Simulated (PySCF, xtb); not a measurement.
Positional isomers: butadiene methoxy. Isolated molecules, 0 K electronic values unless said otherwise. One relaxed conformer stands for each flexible species; it need not be the lowest. Strings in code marks are SMILES.

Quantity: electronic energy of isomers of C5H8O relative to `C=CC(=C)OC` (C–C–C–O torsion 0°, C–C–O–C torsion 0°), in eV.

Level 1: B3LYP-D3(BJ)/def2-TZVP (PySCF)
Level 2: PBE-D3(BJ)/def2-TZVP // B3LYP-D3(BJ)/def2-TZVP (PySCF)
Level 3: GFN2-xTB (xtb)

| species | level 1 | level 2 | level 3 |
|---|---|---|---|
| `C=C/C=C\OC` (C–C–C–C torsion -180°, C–C–O–C torsion 180°) | 0.090 | 0.072 | 0.024 |
| `C=C/C=C/OC` (C–C–C–C torsion -180°, C–C–O–C torsion 0°) | 0.013 | -0.016 | -0.096 |
